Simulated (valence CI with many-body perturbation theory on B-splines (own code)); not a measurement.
## Which ion has this spectrum?

A relativistic CI+MBPT calculation for an atom or ion with 33 electrons gives these levels (eV):

| J | Parity | E | g |
| --- | --- | --- | --- |
| 3/2 | odd | 0.00 | 1.33 |
| 3/2 | even | 274.56 | 0.78 |
| 5/2 | even | 416.86 | 1.19 |
| 3/2 | odd | 675.25 | 1.46 |
| 5/2 | odd | 682.80 | 1.18 |
| 1/2 | odd | 695.20 | 0.65 |
| 5/2 | odd | 712.60 | 0.85 |
| 7/2 | odd | 756.90 | 1.13 |
| 5/2 | even | 870.07 | 1.46 |
| 1/2 | even | 895.60 | 2.01 |
| 3/2 | even | 897.23 | 1.18 |
| 5/2 | even | 947.53 | 0.96 |
| 3/2 | even | 949.28 | 0.89 |
| 1/2 | even | 949.31 | 0.19 |

The energies are calculated, and their last digits are not significant.

(1) Which is it?
A. Mt76+
B. Sg73+
C. Rf71+
D. Hs75+

## Answers

(1) B. Sg73+, ground level (4s^2 4p1/2^2 4p3/2) J=3/2.

Run time: the run behind this took 3.1 min (wall time) on one thread of Intel Xeon 6975P-C (Granite Rapids). The host was shared with other jobs, which can slow a run.
